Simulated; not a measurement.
Np, configuration [Rn] 5f4 6d1 7s2.

Calculated with a radial shooting solver on a logarithmic mesh with Libxc functionals: scalar-relativistic Kohn-Sham, LDA (Slater exchange, Perdew-Wang correlation), spin-polarised, spherical densities, finite nucleus; open shells are filled with parallel spins first (spin-orbit coupling, left out, can overturn this in heavy ions); Fermi nuclear charge, rms radius 5.7436 fm.

Energy parts (eV):
total: -781897.16
kinetic: 922138.42
electron-nucleus: -1982003.73
Hartree: 290674.41
exchange-correlation: -12706.26

Orbitals (lengths in bohr, moments of r in powers of bohr):
1s up: occ. 1; eigenvalue (eV) -118937.0; <r^2> 0.0002543
1s down: occ. 1; eigenvalue (eV) -118937.0; <r^2> 0.0002543
2s up: occ. 1; eigenvalue (eV) -22335.48; <r^2> 0.003793
2s down: occ. 1; eigenvalue (eV) -22335.45; <r^2> 0.003793
2p up: occ. 3; eigenvalue (eV) -18508.43; <r^2> 0.003406
2p down: occ. 3; eigenvalue (eV) -18508.41; <r^2> 0.003406
3s up: occ. 1; eigenvalue (eV) -5660.522; <r^2> 0.02429
3s down: occ. 1; eigenvalue (eV) -5660.152; <r^2> 0.02429
3p up: occ. 3; eigenvalue (eV) -4600.452; <r^2> 0.02613
3p down: occ. 3; eigenvalue (eV) -4600.070; <r^2> 0.02613
3d up: occ. 5; eigenvalue (eV) -3691.060; <r^2> 0.02177
3d down: occ. 5; eigenvalue (eV) -3690.749; <r^2> 0.02177
4s up: occ. 1; eigenvalue (eV) -1451.675; <r^2> 0.1119
4s down: occ. 1; eigenvalue (eV) -1451.391; <r^2> 0.1119
4p up: occ. 3; eigenvalue (eV) -1105.248; <r^2> 0.1310
4p down: occ. 3; eigenvalue (eV) -1104.985; <r^2> 0.1309
4d up: occ. 5; eigenvalue (eV) -760.6185; <r^2> 0.1427
4d down: occ. 5; eigenvalue (eV) -760.3297; <r^2> 0.1426
4f up: occ. 7; eigenvalue (eV) -397.0417; <r^2> 0.1412
4f down: occ. 7; eigenvalue (eV) -396.6399; <r^2> 0.1411
5s up: occ. 1; eigenvalue (eV) -325.8282; <r^2> 0.4767
5s down: occ. 1; eigenvalue (eV) -324.5286; <r^2> 0.4753
5p up: occ. 3; eigenvalue (eV) -217.8158; <r^2> 0.6078
5p down: occ. 3; eigenvalue (eV) -216.1639; <r^2> 0.6055
5d up: occ. 5; eigenvalue (eV) -105.3496; <r^2> 0.8449
5d down: occ. 5; eigenvalue (eV) -103.3364; <r^2> 0.8413
5f up: occ. 4; eigenvalue (eV) -5.1844; <r^2> 2.446
5f down: occ. 0; eigenvalue (eV) -3.0606; <r^2> 2.667
6s up: occ. 1; eigenvalue (eV) -50.8681; <r^2> 2.296
6s down: occ. 1; eigenvalue (eV) -48.6680; <r^2> 2.315
6p up: occ. 3; eigenvalue (eV) -24.8107; <r^2> 3.550
6p down: occ. 3; eigenvalue (eV) -22.9572; <r^2> 3.627
6d up: occ. 1; eigenvalue (eV) -2.7762; <r^2> 11.73
6d down: occ. 0; eigenvalue (eV) -1.8362; <r^2> 14.44
7s up: occ. 1; eigenvalue (eV) -4.6942; <r^2> 17.26
7s down: occ. 1; eigenvalue (eV) -4.0852; <r^2> 18.86

The highest occupied level is 6d up at -2.776 eV. The configuration is held as typed, so some empty levels lie below it. Summed over all electrons, <r^2> = 101.7 bohr^2, which gives a Langevin (diamagnetic) susceptibility term of -80.5 x 10^-6 cm^3/mol. The electron density at the nucleus is 7.433e+06 e/bohr^3 (large components only). Spin moment in Bohr magnetons: 5. The spin density at the nucleus is 1.17 e/bohr^3 (1s 0.03, 2s -1.77, 3s -7.20, 4s 5.58, 5s -33.72, 6s 18.23, 7s 20.02).

Cost: the calculation behind this needed 0.45 s on one thread (processor not recorded).
